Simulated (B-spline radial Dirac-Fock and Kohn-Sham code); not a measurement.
Method: multi-electron Dirac-Fock with separately optimised hole states, Breit and Lamb-shift corrections added in first order. Computed with a radial B-spline solver. Free neutral atoms.

Question: Order these X-ray lines by photon energy, lowest first.
A. Ac Lγ3
B. Es Lγ1
C. Pm Kα2
D. Pr Kα2
E. Ra Lγ2
F. Np Lγ4

Answer: E (18174.4 eV), A (18922.3 eV), F (22216.4 eV), B (24831.2 eV), D (35547.4 eV), C (38169.3 eV).
